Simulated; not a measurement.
Cu(CO)(SMe) (C₂H₃CuOS). Total charge 0; singlet. Geometry r2SCAN-D4/def2-SVP, basis def2-TZVP.

```
run  HOMO (eV)  LUMO (eV)
  A      -5.95      -2.45
  B      -7.15      -1.38
  C      -6.76      -1.49
  D      -6.08      -2.38
  E      -5.01      -3.19
  F      -8.11      -0.26
```

Problem. The runs used BHLYP, CAM-B3LYP, PBE0, r2SCAN0, revPBE, ωB97X-V. Estimate which is which.

Solution. A PBE0 (25 % exact exchange); B CAM-B3LYP (range-separated); C BHLYP (50 % exact exchange); D r2SCAN0 (25 % exact exchange); E revPBE (0 % exact exchange); F ωB97X-V (range-separated). Exact exchange lowers occupied and raises empty levels; among semilocal functionals meta-GGAs tend to open the gap a little, and such runs are hard to tell apart. The gap grows from 1.82 eV (revPBE) to 7.85 eV (ωB97X-V).

Time and hardware: 6 timed runs behind this (inputs of 8 atoms) took 0.8 to 2.8 s of wall time each (median 1.5 s), on 4 threads of AMD EPYC 9R45. The hosts were shared, so the times are rough. The program was a development build.
